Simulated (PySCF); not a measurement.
C5H6O2, SMILES C=C=CCC(=O)O. Heavy atoms are numbered as in [CH2:1]=[C:2]=[CH:3][CH2:4][C:5](=[O:6])[OH:7]. Hydrogens are named by the atom that carries them.

Geometry: TPSSh-D3(BJ)/def2-SVP. One conformer was computed; it need not be the lowest.

All values below come from PBE/def2-TZVP (PySCF).

ESP charges are fitted to the potential on shells at 1.4 to 2.0 van der Waals radii. Atomic charges (e), one atom of each kind:

| atom | Löwdin | meta-Löwdin | ESP fit | IAO | Mulliken |
|---|---|---|---|---|---|
| C1 (CH2) | -0.21 | -0.31 | -0.58 | -0.37 | -0.29 |
| C2 | -0.09 | 0.02 | 0.15 | 0.03 | 0.02 |
| C3 (CH) | -0.16 | -0.17 | -0.28 | -0.20 | -0.19 |
| C4 (CH2) | -0.21 | -0.25 | -0.08 | -0.32 | -0.14 |
| C5 | -0.53 | 0.49 | 0.64 | 0.51 | 0.20 |
| O6 | 0.12 | -0.43 | -0.52 | -0.44 | -0.27 |
| O7 (OH) | 0.11 | -0.44 | -0.59 | -0.47 | -0.32 |
| H on C1 | 0.14 | 0.14 | 0.23 | 0.17 | 0.14 |
| H on C3 | 0.17 | 0.15 | 0.17 | 0.18 | 0.14 |
| H on C4 | 0.17 | 0.15 | 0.09 | 0.18 | 0.13 |
| H on O7 | 0.19 | 0.35 | 0.43 | 0.37 | 0.31 |

Give the Mayer and Wiberg (Löwdin basis) orders of the bonds. (The exact figures need the calculation; the answer reports its results.)


| bond | Mayer | Wiberg |
|---|---|---|
| C1–C2 | 1.97 | 2.18 |
| C2–C3 | 1.94 | 2.03 |
| C3–C4 | 0.97 | 1.20 |
| C4–C5 | 0.99 | 1.17 |
| C5–O6 | 2.09 | 2.68 |
| C5–O7 | 1.25 | 1.79 |
